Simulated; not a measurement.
Numerical settings for the plutonium ion Pu3+, [Rn] 5f5. Calculated with a radial shooting solver on a logarithmic mesh with Libxc functionals: Dirac Kohn-Sham, LDA (Slater exchange, Perdew-Wang correlation), spin-unpolarised, spherical densities, point nucleus; open shells fill j = l - 1/2 first. The defaults (mesh step 0.008 in ln r, mesh end at 40 bohr or more with all orbitals vanishing there, Anderson mixing 0.5 over 9 steps, residual threshold near 1e-9 with the energy settled to 1e-9 hartree or 1e-11 of itself, here a cap of 50 iterations) give E = -29675.887 hartree and 5f5/2 at -28.707 eV in 15 iterations. Run on one thread of a shared host, so times are rough (Arm Neoverse N1): 0.28 s of CPU time, 0.28 s wall, 15 iterations on 2546 mesh points. Changes against that run (0 stands for a change within the tolerance of the run):

setting	iterations	converged	E (mhartree)	e(5f5/2) (meV)	CPU (s)
mesh step in ln r 0.05	15	yes	+0.588	-0.0703	0.07
mesh step in ln r 0.2	4	no	diverged	-	0.01
mesh step in ln r 0.08	2	no	diverged	-	0.07
residual threshold 1e-05	11	yes	0	+0.777	0.24
residual threshold 0.1	9	yes	+0.00174	-21.4	0.21
mixing 2.5	19	yes	0	0	0.33
linear mixing, mixing 0.05	50	no	+8.53	-902	0.78
linear mixing, mixing 0.5	30	yes	0	0	0.43
mixing history 20	21	yes	0	0	0.35
iteration cap 2	2	no	+6.74e+03	-3e+04	0.06

No run marked as converged misses the energy by more than 1 mhartree. A mesh that ends early acts as a hard wall.
